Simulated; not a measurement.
Results of a calculation; reference values are marked as such.
Kinetic energies: the exact non-interacting value of the Kohn-Sham orbitals and orbital-free approximations, as 100 (|E| - |E exact|)/|E exact|, negative where the magnitude is too small. Species: Og [Rn] 5f14 6d10 7s2 7p6; P3+ [Ne] 3s2; Eu2+ [Xe] 4f7. Level of theory: non-relativistic Kohn-Sham, PBE, spin-polarised, spherical densities, point nucleus (a radial shooting solver on a logarithmic mesh with Libxc functionals). Every spin shell is full or empty, so the densities are truly spherical. Functionals are evaluated on that one density, not self-consistently.

| functional | Og | P3+ | Eu2+ |
|---|---|---|---|
| exact (hartree) | 46322.7 | 338.490 | 10422.7 |
| Thomas-Fermi | -4.08 | -7.43 | -5.01 |
| von Weizsacker | -68.94 | -37.46 | -61.50 |
| TF + vW | +26.98 | +55.11 | +33.48 |
| TF + vW/9 | -0.63 | -0.48 | -0.74 |
| TF + vW/5 | +2.13 | +5.08 | +2.69 |
| LC94 | +0.03 | +0.19 | -0.01 |
| revAPBEK | +0.15 | +0.70 | +0.19 |
| Perdew 92 | -0.62 | -0.47 | -0.73 |
| Pearson | -0.74 | -1.64 | -0.93 |
| PG1 | +10.68 | +25.85 | +13.67 |
| DePristo-Kress | -0.21 | +0.07 | -0.20 |

Time and hardware: 3 timed runs behind this needed 0.13 to 0.41 s of wall time each, on one thread (processor not recorded).
